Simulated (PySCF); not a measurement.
# Zn2BH3O2

Zn2BH3O2 is a small molecule, neutral, singlet. The structure, one conformer, was relaxed in the gas phase by PBE0-D3(BJ)/def2-SVP. No frequency run checks that it is a minimum.

SMILES: [BH2][Zn][O][Zn][OH]

```xyz
8

O     0.973   -3.927   -0.951
Zn    0.563   -2.246   -0.577
O     0.124   -0.642   -0.110
Zn   -0.292    0.985    0.359
B    -0.782    2.882    0.911
H     1.331   -4.050   -1.835
H     0.049    3.678    1.290
H    -1.922    3.291    0.884
```
Atom numbers follow the order of the file, from 1.

Shieldings: GIAO PBE0/pcSseg-2. Shifts are against computed references at the same level: H TMS (σ 31.24 ppm). Core levels by delta-SCF with SCAN, pcX-2 on the ionised atom and pcseg-1 elsewhere, spin-free X2C; from the vacuum level, for chosen atoms.

Q: Give the shieldings and core levels atom by atom.

A: 
| atoms | bonded to | σ (ppm) | δ (ppm) | core level (eV) |
| --- | --- | --- | --- | --- |
| O1 | 1 Zn + 1 H | 360.1 | - | 1s 537.26 |
| Zn2 | 2 O | 1573.9 | - | - |
| O3 | 2 Zn | 323.9 | - | 1s 535.74 |
| Zn4 | 1 B + 1 O | 1712.5 | - | - |
| B5 | 1 Zn + 2 H | -40.2 | - | - |
| H6 | 1 O | 31.63 | -0.38 | - |
| H7 | 1 B | 19.50 | 11.75 | - |
| H8 | 1 B | 19.49 | 11.75 | - |

Values are those of this one static structure; atoms that internal rotation interchanges would show their mean in an NMR spectrum.

Core levels of B5 are left out, their hole states being strongly spin-contaminated.

Q: Which of O1, O3 holds its core electrons tightest, and by how much against the loosest?

A: O1 (bonded to 1 Zn + 1 H), by 1.51 eV over O3 (bonded to 2 Zn).

Q: By CAM-B3LYP/def2-SVPD (TDDFT singlets, Tamm-Dancoff triplets, ionisation by delta-SCF), where does absorption start, and what does vertical ionisation take?

A: The lowest singlet lies at 3.70 eV (f 0.010), the strongest of the first 6 at 5.31 eV (f 0.051), the lowest triplet at 2.79 eV; vertical ionisation takes 9.87 eV.

The 3 runs behind this took 2.6 min in all, one thread each of Intel Xeon 6975P-C on a shared host, launched as `OMP_NUM_THREADS=1 python cluster_run.py task.json out`.
